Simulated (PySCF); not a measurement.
C₂H₆BFO₂, SMILES COB(O)CF. Heavy atoms are numbered as in [CH3:1][O:2][B:3]([OH:4])[CH2:5][F:6]. Hydrogens are named by the atom that carries them.

Geometry optimised at PBE-D3(BJ)/def2-SVP. The structure was generated by enumeration, and PubChem lists no compound with its InChIKey, so it may never have been made. One conformer was computed; it need not be the lowest.

These are PySCF with M06-2X/def2-TZVP values and carry that method's errors.

ESP charges are fitted to the potential on shells at 1.4 to 2.0 van der Waals radii. Atomic charges (e), one atom of each kind:

```tsv
atom	Löwdin	IAO	meta-Löwdin	Mulliken	ESP fit
C1 (CH3)	-0.30	-0.19	-0.10	-0.24	-0.14
O2	0.32	-0.43	-0.41	-0.31	-0.43
B3	-0.88	0.54	…	0.25	0.71
O4 (OH)	0.18	-0.58	…	-0.44	-0.63
C5 (CH2)	-0.24	-0.13	-0.04	-0.04	-0.32
F6	0.05	-0.35	…	-0.28	-0.21
H on C1	0.11	0.14	0.12	0.14	0.11
H on O4	0.23	0.38	…	0.36	0.40
H on C5	0.15	0.15	0.13	0.14	0.15
```

Q: Complete the blanks. (An estimate is asked for; the answer gives what the named calculation found.)

A: 
- B3, meta-Löwdin: 0.47
- O4 (OH), meta-Löwdin: -0.54
- F6, meta-Löwdin: -0.35
- H on O4, meta-Löwdin: 0.37

Q: Give the Mayer and Wiberg (Löwdin basis) orders of the bonds. (An estimate is asked for; the answer gives what the named calculation found.)

A: 
| bond | Mayer | Wiberg |
|---|---|---|
| C1–O2 | 0.88 | 1.39 |
| O2–B3 | 1.30 | 1.86 |
| B3–O4 | 1.32 | 1.98 |
| B3–C5 | 1.04 | 1.18 |
| C5–F6 | 0.88 | 1.54 |
